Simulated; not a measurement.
Mn4+, configuration [Ar] 3d3. All-electron calculation, Dirac Kohn-Sham, BP86, spin-unpolarised, spherical densities, finite nucleus; open shells fill j = l - 1/2 first; Fermi nuclear charge, rms radius 3.7057 fm. Program: a radial shooting solver on a logarithmic mesh with Libxc functionals.

Unscreened Slater integrals over Kohn-Sham orbitals (hartree). Large and small components are both included. Empty in this configuration: 3d5/2.

\begin{tabular}{lr}
integral & value \\ \hline
F0(3d3/2,3d3/2) & 0.94893 \\
F2(3d3/2,3d3/2) & 0.45314 \\
F0(3d3/2,3p3/2) & 0.98580 \\
F2(3d3/2,3p3/2) & 0.47630 \\
G1(3d3/2,3p3/2) & 0.58650 \\
G3(3d3/2,3p3/2) & 0.36016 \\
F0(3d3/2,3p1/2) & 0.99003 \\
G1(3d3/2,3p1/2) & 0.59013 \\
F0(3d3/2,3s1/2) & 1.0071 \\
G2(3d3/2,3s1/2) & 0.45140 \\
F0(3d3/2,3d5/2) & 0.94767 \\
F2(3d3/2,3d5/2) & 0.45263 \\
G2(3d3/2,3d5/2) & 0.45228 \\
G4(3d3/2,3d5/2) & 0.28433 \\
F0(3p3/2,3p3/2) & 1.0331 \\
F2(3p3/2,3p3/2) & 0.52017 \\
F0(3p3/2,3p1/2) & 1.0377 \\
G2(3p3/2,3p1/2) & 0.52204 \\
F0(3p3/2,3s1/2) & 1.0556 \\
G1(3p3/2,3s1/2) & 0.70176 \\
F0(3p3/2,3d5/2) & 0.98446 \\
F2(3p3/2,3d5/2) & 0.47579 \\
G1(3p3/2,3d5/2) & 0.58620 \\
G3(3p3/2,3d5/2) & 0.35995 \\
F0(3p1/2,3p1/2) & 1.0424 \\
F0(3p1/2,3s1/2) & 1.0605 \\
G1(3p1/2,3s1/2) & 0.70443 \\
F0(3p1/2,3d5/2) & 0.98867 \\
G3(3p1/2,3d5/2) & 0.36153 \\
F0(3s1/2,3s1/2) & 1.0802 \\
F0(3s1/2,3d5/2) & 1.0057 \\
G2(3s1/2,3d5/2) & 0.45096 \\
F0(3d5/2,3d5/2) & 0.94642 \\
F2(3d5/2,3d5/2) & 0.45212 \\
F4(3d5/2,3d5/2) & 0.28423 \\
\end{tabular}

Time and hardware: the run behind this took 0.1 s (wall time) on one thread (processor not recorded).
